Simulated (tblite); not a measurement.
C₂H₉BO₂Si.
SMILES with atom numbers: `[CH3:1][CH2:2][SiH2:3][B:4]([OH:5])[OH:6]` (hydrogens: H7, H8, H9 on C1; H10, H11 on C2; H12, H13 on Si3; H14 on O5; H15 on O6)

Computed with GFN2-xTB (tblite), gas phase: L-BFGS steps from a force-field or distance-geometry start until the largest atomic force falls under 0.01 eV/Å.

Step 41: E = -544.9922 eV
```
atom  x, y, z in Å  |  force x, y, z in eV/Å
C1     -2.3549    0.0055    0.0558   -0.018  -0.025  -0.051
C2     -1.2117   -0.2497   -0.9231   -0.033   0.014  -0.012
Si3     0.4597   -0.7606   -0.1331   -0.090  -0.031   0.010
B4      1.9048    0.5854   -0.0911    0.014   0.009   0.044
O5      3.1979    0.2837   -0.4143    0.015   0.009   0.012
O6      1.6721    1.8512    0.3114   -0.013   0.030  -0.003
H7     -3.2766    0.1780   -0.4983   -0.055   0.034   0.026
H8     -2.5101   -0.8557    0.6998    0.032  -0.001   0.046
H9     -2.1722    0.8804    0.6778    0.102  -0.083  -0.023
H10    -1.0959    0.6467   -1.5362    0.083  -0.030  -0.023
H11    -1.5154   -1.0511   -1.6006   -0.029   0.053   0.019
H12     0.1756   -1.3632    1.1854   -0.035   0.038   0.000
H13     0.9028   -1.9495   -0.9144    0.024   0.026   0.004
H14     3.3744   -0.6153   -0.6833    0.043   0.010  -0.025
H15     2.4453    2.4221    0.3365   -0.040  -0.053  -0.025
```

Step 42: E = -544.9936 eV
```
atom  x, y, z in Å  |  force x, y, z in eV/Å
C1     -2.3542    0.0056    0.0551   -0.028  -0.027  -0.025
C2     -1.2124   -0.2522   -0.9252   -0.041   0.024  -0.002
Si3     0.4582   -0.7639   -0.1342   -0.056   0.025   0.012
B4      1.9029    0.5880   -0.0892   -0.010  -0.030   0.026
O5      3.1960    0.2856   -0.4136    0.017   0.001   0.014
O6      1.6718    1.8553    0.3112   -0.025  -0.017  -0.006
H7     -3.2787    0.1848   -0.4932   -0.030   0.019   0.012
H8     -2.5101   -0.8575    0.6973    0.027   0.011   0.038
H9     -2.1684    0.8779    0.6806    0.115  -0.093  -0.033
H10    -1.0930    0.6437   -1.5377    0.075  -0.019  -0.031
H11    -1.5176   -1.0525   -1.6032   -0.034   0.050   0.020
H12     0.1728   -1.3617    1.1851   -0.037   0.025   0.012
H13     0.9049   -1.9523   -0.9136    0.023   0.026   0.004
H14     3.3751   -0.6134   -0.6825    0.028   0.032  -0.016
H15     2.4482    2.4206    0.3357   -0.023  -0.025  -0.023
```

Step 43: E = -544.9956 eV
```
atom  x, y, z in Å  |  force x, y, z in eV/Å
C1     -2.3550    0.0052    0.0535   -0.029  -0.019   0.014
C2     -1.2145   -0.2550   -0.9276   -0.036   0.026   0.004
Si3     0.4548   -0.7675   -0.1348    0.003   0.082   0.011
B4      1.9010    0.5901   -0.0856   -0.035  -0.075  -0.006
O5      3.1945    0.2882   -0.4122    0.006   0.007   0.024
O6      1.6713    1.8596    0.3108   -0.033  -0.073  -0.009
H7     -3.2834    0.1940   -0.4867    0.014  -0.005   0.004
H8     -2.5103   -0.8596    0.6949    0.013   0.024   0.014
H9     -2.1614    0.8729    0.6832    0.113  -0.084  -0.035
H10    -1.0874    0.6391   -1.5402    0.050   0.000  -0.036
H11    -1.5212   -1.0539   -1.6054   -0.040   0.031   0.004
H12     0.1679   -1.3598    1.1851   -0.041   0.007   0.028
H13     0.9078   -1.9539   -0.9134    0.015   0.028   0.007
H14     3.3795   -0.6094   -0.6825    0.006   0.045  -0.006
H15     2.4520    2.4180    0.3333   -0.006   0.008  -0.019
```

Q: Estimate the geometry and energy of step 44. (The exact step hangs on the optimiser's Hessian estimate; all steps are aligned on step 43, rigid shifts and turns removed.)

A: E = -544.9973 eV, largest force 0.113 eV/Å
```
atom  x, y, z in Å  |  force x, y, z in eV/Å
C1     -2.3559    0.0044    0.0521   -0.015  -0.003   0.040
C2     -1.2170   -0.2574   -0.9295   -0.021   0.018  -0.003
Si3     0.4519   -0.7683   -0.1352    0.038   0.092   0.011
B4      1.8987    0.5913   -0.0830   -0.040  -0.086  -0.024
O5      3.1926    0.2898   -0.4100    0.003   0.008   0.025
O6      1.6707    1.8623    0.3108   -0.039  -0.099  -0.009
H7     -3.2863    0.2047   -0.4821    0.049  -0.023   0.010
H8     -2.5121   -0.8621    0.6918   -0.002   0.028  -0.010
H9     -2.1506    0.8654    0.6866    0.093  -0.058  -0.027
H10    -1.0827    0.6339   -1.5443    0.019   0.014  -0.030
H11    -1.5253   -1.0558   -1.6057   -0.041   0.006  -0.018
H12     0.1646   -1.3570    1.1854   -0.044  -0.005   0.035
H13     0.9116   -1.9533   -0.9133    0.004   0.035   0.015
H14     3.3812   -0.6066   -0.6824   -0.008   0.050   0.001
H15     2.4540    2.4166    0.3312    0.001   0.023  -0.016
```

The energy changes by -0.0017 eV. The first-order estimate −F·Δx gives -0.0022 eV and the mean of the old and new forces, exact on a quadratic surface, -0.0017 eV. The step makes an angle of 67° with the force vector and moves no atom by more than 0.014 Å.

The cost below is that of the whole relaxation. Time: 1.1 s. Hardware: Arm Neoverse N1, one thread, shared host with 64 logical CPUs at a one-minute load of 58.
